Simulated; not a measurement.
Program: an electronic-structure code.

Input file:

```yaml
crystal:
  periodic: [false, false, false]
  atoms:
    - { symbol: "N", position_ang: [1.684632, -1.605635, 0.543838] }
    - { symbol: C, position_ang: [0.860919, -0.425562, 0.108981] }
    - { symbol: O, position_ang: [1.70297, 0.752826, 0.125993] }
    - { symbol: "N", position_ang: [-0.250451, -0.096316, 1.097365] }
    - { symbol: C, position_ang: [-1.125929, 0.984006, 0.485676] }
    - { symbol: Si, position_ang: [-1.298761, 0.685497, -1.382419] }
    - { symbol: S, position_ang: [0.190231, -0.806463, -1.598541] }
    - { symbol: H, position_ang: [1.802051, -1.492482, 1.585548] }
    - { symbol: H, position_ang: [1.081017, -2.462376, 0.436499] }
    - { symbol: H, position_ang: [2.557262, 0.384648, -0.29386] }
    - { symbol: H, position_ang: [-0.850147, -0.969237, 1.115641] }
    - { symbol: H, position_ang: [-2.08563, 0.98473, 1.019779] }
    - { symbol: H, position_ang: [-0.636846, 1.950373, 0.674631] }
    - { symbol: H, position_ang: [-2.601452, 0.183591, -1.741189] }
    - { symbol: H, position_ang: [-1.051867, 1.8816, -2.148442] }
magnetization:
  spin_polarized: true
basis:
  gaussian: { orbitals: STO-3G }
hamiltonian:
  xc: cam_b3lyp
md:
  timestep: 0.5
  n_steps: 25
  ensemble: nvt_langevin
  temperature: 700.0
  initial_velocities: maxwell_boltzmann
  seed: 814412
  temperature_schedule: [{ n_steps: 500, end_temperature: 100.0 }]
```

Command:

```bash
$ dft run input.yaml --threads 1 --pin off --max-ram 2048MiB --backend cpu --events-out ev --progress --plain --runs-dir out
```

Problem. Does this input run?

Solution. The input was rejected before any iteration.

```
Error: invalid value for `md.temperature_schedule`: takes 500 steps (the sum of its n_steps), more than the run's md.n_steps: 25 — raise that, or shorten the schedule
```

Cost: the CAM-B3LYP/STO-3G dynamics run behind this (15 atoms in its input) lasted 0.03 s of wall time on one thread of Arm Neoverse V2. The host was shared, and the program was a development build.
